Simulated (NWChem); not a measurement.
```json
[
 {"": "A", "SMILES": "C([SiH2])[SiH3]", "formula": "CH7Si2, doublet", "geometry optimised at": "B3LYP/6-31G* (spherical d), spin-unrestricted"},
 {"": "B", "SMILES": "[c]1cc[nH]n1", "formula": "C3H3N2, doublet", "geometry optimised at": "PBE-D3(BJ)/def2-SVP, spin-unrestricted"},
 {"": "C", "SMILES": "C1COCC[N]1", "formula": "C4H8NO, doublet", "geometry optimised at": "PBE0/def2-SVP, spin-unrestricted"},
 {"": "D", "SMILES": "F[Si](F)F", "formula": "SiF3, doublet", "geometry optimised at": "PBE0/def2-SVP, spin-unrestricted"}
]
```

### Question
Rank by dipole moment, lowest first, as NWChem gives it at TPSS/def2-SVP. Flexible species stand in one conformer each, which need not be the lowest.

### Answer
C (0.30 D), A (0.85 D), D (1.20 D), B (3.14 D)
